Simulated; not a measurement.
Task: The mean radii <r> (bohr) of the occupied orbitals of an atom or ion are listed with their occupations. All-electron calculation, Dirac Kohn-Sham, PBE, spin-unpolarised, spherical densities, finite nucleus; Fermi nuclear charge, rms radius of each element as measured or else 0.836 A^(1/3) + 0.57 fm. Program: a radial shooting solver on a logarithmic mesh with Libxc functionals.

orbital  occ.      <r>
1s1/2       2  0.01261
2s1/2       2  0.05203
2p1/2       2  0.04177
2p3/2       4  0.05270
3s1/2       2   0.1358
3p1/2       2   0.1271
3p3/2       4   0.1467
3d3/2       4   0.1260
3d5/2       6   0.1317
4s1/2       2   0.2937
4p1/2       2   0.2909
4p3/2       4   0.3287
4d3/2       4   0.3234
4d5/2       6   0.3344
4f5/2       6   0.3190
4f7/2       8   0.3243
5s1/2       2   0.6022
5p1/2       2   0.6221
5p3/2       4   0.7024
5d3/2       4   0.7745
5d5/2       6   0.8024
6s1/2       2    1.334
6p1/2       2    1.493
6p3/2       4    1.771
5f5/2       6    1.233
7s1/2       2    3.995
5f7/2       3    1.293

Name the element and its charge. Open shells, if any, fill j = l - 1/2 first.

Result: Z = 97, berkelium, charge 0: Bk in [Rn] 5f9 7s2. The 1s radius gives Z: for a bare nucleus <r> = (2 gamma + 1)/(2Z) with gamma = sqrt(1 - (Z/c)^2), 0.01244 bohr for Z = 97, and screening makes it slightly larger (0.01261 here). The occupations add up to 97, and the charge is Z minus that.

The run behind this took 0.28 s of wall time on one thread (processor not recorded).
